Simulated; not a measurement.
Mo, septet (core potentials on Mo).

The program was given this input:
Input:
```yaml
crystal:
  periodic: [false, false, false]
  atoms:
    - {symbol: Mo, position_ang: [0.00000000, 0.00000000, 0.00000000]}
basis:
  gaussian:
    orbitals: def2-TZVP
hamiltonian:
  xc: revpbe
magnetization: {spin_polarized: true, initial_magnetization: 6}
```

Question: What number of basis functions does REVPBE/def2-TZVP run with an electronic-structure code give?

Answer: 40

Question: What total energy does REVPBE/def2-TZVP give?

Answer: -68.164097 Ha
